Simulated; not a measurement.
Species: CH4N2, SMILES `N[C]N` (charge 0, multiplicity 1).

Task: Give a relaxed geometry from PBE0-D4/def2-SVP run with an electronic-structure code.

Result: One answer among several that fit: the end point of this relaxation (other conformers can exist; outside a Z-matrix the atoms follow the SMILES, hydrogens last).
Cartesian coordinates (Å) in one orientation:
```xyz
7

N     -1.105    -0.118    -0.064
C      0.055    -0.704    -0.355
N      1.113     0.017     0.013
H     -1.969    -0.583    -0.302
H     -1.202     0.795     0.396
H      1.067     0.933     0.474
H      2.041    -0.340    -0.163
```
